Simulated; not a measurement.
## Molecular dynamics of Cl2H2OSn

Input file:

```yaml
crystal:
  periodic: [false, false, false]
  atoms:
    - { symbol: Sn, position_ang: [-0.160381, 0.087039, -0.060966] }
    - { symbol: O, position_ang: [-0.469903, 0.206394, 1.872843] }
    - { symbol: H, position_ang: [-0.142301, -0.563053, 2.355321] }
    - { symbol: Cl, position_ang: [2.13049, -0.182268, -0.435342] }
    - { symbol: H, position_ang: [-0.774921, 1.484058, -0.798167] }
    - { symbol: Cl, position_ang: [-1.174484, -1.86037, -0.86099] }
basis:
  gaussian: { orbitals: def2-SVP }
hamiltonian:
  xc: pbe0
  dispersion: d4
md:
  timestep: 0.5
  n_steps: 100
  ensemble: nvt_langevin
  temperature: 300.0
  initial_velocities: maxwell_boltzmann
  seed: 993904
  friction: 0.005
```

Launched with:

```bash
$ dft run input.yaml --threads 2 --pin off --max-ram 3072MiB --backend cpu --events-out ev --progress --plain --runs-dir out
```

It starts from a relaxed structure.

Output, in part (one step line in 2, the closing report, with atoms numbered from 0):

```
md step     0: t =     0.00 fs  T =   250.0 K  F+E_penalty+E_count = -32939.21673154 eV  E_kin = 0.193890 eV  (23 SCF iters)
md step     2: t =     1.00 fs  T =   230.3 K  F+E_penalty+E_count = -32939.21478039 eV  E_kin = 0.178635 eV  (27 SCF iters)
md step     4: t =     2.00 fs  T =   190.6 K  F+E_penalty+E_count = -32939.20997133 eV  E_kin = 0.147860 eV  (28 SCF iters)
md step     6: t =     3.00 fs  T =   193.8 K  F+E_penalty+E_count = -32939.20264756 eV  E_kin = 0.150306 eV  (28 SCF iters)
md step     8: t =     4.00 fs  T =   180.5 K  F+E_penalty+E_count = -32939.19545666 eV  E_kin = 0.139995 eV  (28 SCF iters)
md step    10: t =     5.00 fs  T =   183.0 K  F+E_penalty+E_count = -32939.18961052 eV  E_kin = 0.141930 eV  (31 SCF iters)
md step    12: t =     6.00 fs  T =   180.4 K  F+E_penalty+E_count = -32939.18689244 eV  E_kin = 0.139876 eV  (32 SCF iters)
md step    14: t =     7.00 fs  T =   201.1 K  F+E_penalty+E_count = -32939.18655259 eV  E_kin = 0.156002 eV  (32 SCF iters)
md step    16: t =     8.00 fs  T =   176.9 K  F+E_penalty+E_count = -32939.18499976 eV  E_kin = 0.137229 eV  (32 SCF iters)
md step    18: t =     9.00 fs  T =   194.6 K  F+E_penalty+E_count = -32939.18141718 eV  E_kin = 0.150952 eV  (28 SCF iters)
md step    20: t =    10.00 fs  T =   196.9 K  F+E_penalty+E_count = -32939.17516204 eV  E_kin = 0.152718 eV  (28 SCF iters)
md step    22: t =    11.00 fs  T =   182.7 K  F+E_penalty+E_count = -32939.16877011 eV  E_kin = 0.141665 eV  (28 SCF iters)
md step    24: t =    12.00 fs  T =   195.1 K  F+E_penalty+E_count = -32939.16491958 eV  E_kin = 0.151347 eV  (28 SCF iters)
md step    26: t =    13.00 fs  T =   185.9 K  F+E_penalty+E_count = -32939.16302486 eV  E_kin = 0.144191 eV  (28 SCF iters)
md step    28: t =    14.00 fs  T =   188.3 K  F+E_penalty+E_count = -32939.16042086 eV  E_kin = 0.146032 eV  (28 SCF iters)
md step    30: t =    15.00 fs  T =   189.2 K  F+E_penalty+E_count = -32939.16010752 eV  E_kin = 0.146749 eV  (28 SCF iters)
md step    32: t =    16.00 fs  T =   192.8 K  F+E_penalty+E_count = -32939.16425359 eV  E_kin = 0.149566 eV  (28 SCF iters)
md step    34: t =    17.00 fs  T =   199.1 K  F+E_penalty+E_count = -32939.16749493 eV  E_kin = 0.154409 eV  (28 SCF iters)
md step    36: t =    18.00 fs  T =   196.2 K  F+E_penalty+E_count = -32939.16718941 eV  E_kin = 0.152134 eV  (28 SCF iters)
md step    38: t =    19.00 fs  T =   191.3 K  F+E_penalty+E_count = -32939.16334495 eV  E_kin = 0.148349 eV  (28 SCF iters)
md step    40: t =    20.00 fs  T =   196.5 K  F+E_penalty+E_count = -32939.15791917 eV  E_kin = 0.152420 eV  (28 SCF iters)
md step    42: t =    21.00 fs  T =   194.6 K  F+E_penalty+E_count = -32939.15045800 eV  E_kin = 0.150957 eV  (28 SCF iters)
md step    44: t =    22.00 fs  T =   175.0 K  F+E_penalty+E_count = -32939.14129068 eV  E_kin = 0.135695 eV  (28 SCF iters)
md step    46: t =    23.00 fs  T =   151.1 K  F+E_penalty+E_count = -32939.13381397 eV  E_kin = 0.117153 eV  (22 SCF iters)
md step    48: t =    24.00 fs  T =   151.0 K  F+E_penalty+E_count = -32939.13001823 eV  E_kin = 0.117138 eV  (22 SCF iters)
md step    50: t =    25.00 fs  T =   160.5 K  F+E_penalty+E_count = -32939.13087585 eV  E_kin = 0.124485 eV  (28 SCF iters)
md step    52: t =    26.00 fs  T =   169.4 K  F+E_penalty+E_count = -32939.13217927 eV  E_kin = 0.131362 eV  (28 SCF iters)
md step    54: t =    27.00 fs  T =   178.5 K  F+E_penalty+E_count = -32939.12788027 eV  E_kin = 0.138445 eV  (25 SCF iters)
md step    56: t =    28.00 fs  T =   174.2 K  F+E_penalty+E_count = -32939.11927984 eV  E_kin = 0.135117 eV  (29 SCF iters)
md step    58: t =    29.00 fs  T =   172.1 K  F+E_penalty+E_count = -32939.11523282 eV  E_kin = 0.133456 eV  (29 SCF iters)
md step    60: t =    30.00 fs  T =   175.9 K  F+E_penalty+E_count = -32939.11452612 eV  E_kin = 0.136388 eV  (22 SCF iters)
md step    62: t =    31.00 fs  T =   174.5 K  F+E_penalty+E_count = -32939.11191769 eV  E_kin = 0.135347 eV  (22 SCF iters)
md step    64: t =    32.00 fs  T =   193.4 K  F+E_penalty+E_count = -32939.11221717 eV  E_kin = 0.149961 eV  (23 SCF iters)
md step    66: t =    33.00 fs  T =   188.7 K  F+E_penalty+E_count = -32939.11918448 eV  E_kin = 0.146315 eV  (23 SCF iters)
md step    68: t =    34.00 fs  T =   202.5 K  F+E_penalty+E_count = -32939.12782927 eV  E_kin = 0.157061 eV  (28 SCF iters)
md step    70: t =    35.00 fs  T =   236.7 K  F+E_penalty+E_count = -32939.13263979 eV  E_kin = 0.183558 eV  (28 SCF iters)
md step    72: t =    36.00 fs  T =   225.4 K  F+E_penalty+E_count = -32939.12830780 eV  E_kin = 0.174824 eV  (28 SCF iters)
md step    74: t =    37.00 fs  T =   207.5 K  F+E_penalty+E_count = -32939.12324452 eV  E_kin = 0.160950 eV  (25 SCF iters)
md step    76: t =    38.00 fs  T =   171.5 K  F+E_penalty+E_count = -32939.12479744 eV  E_kin = 0.132999 eV  (23 SCF iters)
md step    78: t =    39.00 fs  T =   172.3 K  F+E_penalty+E_count = -32939.12788896 eV  E_kin = 0.133623 eV  (28 SCF iters)
md step    80: t =    40.00 fs  T =   174.6 K  F+E_penalty+E_count = -32939.12609603 eV  E_kin = 0.135380 eV  (22 SCF iters)
md step    82: t =    41.00 fs  T =   188.7 K  F+E_penalty+E_count = -32939.12612771 eV  E_kin = 0.146381 eV  (29 SCF iters)
md step    84: t =    42.00 fs  T =   193.3 K  F+E_penalty+E_count = -32939.13116146 eV  E_kin = 0.149941 eV  (28 SCF iters)
md step    86: t =    43.00 fs  T =   203.2 K  F+E_penalty+E_count = -32939.13374592 eV  E_kin = 0.157573 eV  (28 SCF iters)
md step    88: t =    44.00 fs  T =   210.2 K  F+E_penalty+E_count = -32939.12782100 eV  E_kin = 0.163004 eV  (28 SCF iters)
md step    90: t =    45.00 fs  T =   208.2 K  F+E_penalty+E_count = -32939.11887268 eV  E_kin = 0.161443 eV  (28 SCF iters)
md step    92: t =    46.00 fs  T =   201.2 K  F+E_penalty+E_count = -32939.11336510 eV  E_kin = 0.156079 eV  (23 SCF iters)
md step    94: t =    47.00 fs  T =   198.3 K  F+E_penalty+E_count = -32939.11294289 eV  E_kin = 0.153815 eV  (25 SCF iters)
md step    96: t =    48.00 fs  T =   205.0 K  F+E_penalty+E_count = -32939.11337615 eV  E_kin = 0.158963 eV  (22 SCF iters)
md step    98: t =    49.00 fs  T =   202.5 K  F+E_penalty+E_count = -32939.11524351 eV  E_kin = 0.157072 eV  (23 SCF iters)
md step   100: t =    50.00 fs  T =   204.8 K  F+E_penalty+E_count = -32939.11861206 eV  E_kin = 0.158817 eV  (25 SCF iters)
Total energy: -32939.11863876 eV, -1210.4902830381 hartree
Atom 0 at    -0.211054     0.115737    -0.058719 Å, force     0.371524     0.060096    -0.176421 eV/Å
Atom 1 at    -0.370035     0.079178     1.887012 Å, force    -0.253880     0.124211     0.419591 eV/Å
Atom 2 at    -0.886198    -0.634681     2.295594 Å, force     0.172885     0.161196    -0.398726 eV/Å
Atom 3 at     2.099504     0.066312    -0.424295 Å, force    -0.067361     0.056226    -0.004310 eV/Å
Atom 4 at    -0.866925     1.419488    -0.957560 Å, force    -0.008991    -0.125197     0.288427 eV/Å
Atom 5 at    -1.020834    -1.921001    -0.813791 Å, force    -0.214177    -0.276531    -0.128560 eV/Å
Dipole moment:    -0.485808     0.212729     0.033465 e Å
```

The run went to its last step. The mean temperature of the second half is 36 % below the set value. A run of 0.05 ps of so small a system gives no equilibrium averages.

The same pairs are bonded in the first frame and the last. Pairs count as bonded within 1.25 times the sum of covalent radii (0.12 Å more for H–H).

Last frame:

```xyz
6
Properties=species:S:1:pos:R:3
Sn -0.211 0.116 -0.059
O -0.370 0.079 1.887
H -0.886 -0.635 2.296
Cl 2.099 0.066 -0.424
H -0.867 1.419 -0.958
Cl -1.021 -1.921 -0.814
```

Run time: 4.4 min on 2 threads of Arm Neoverse V1, on a shared host, peak memory 0.19 GiB.
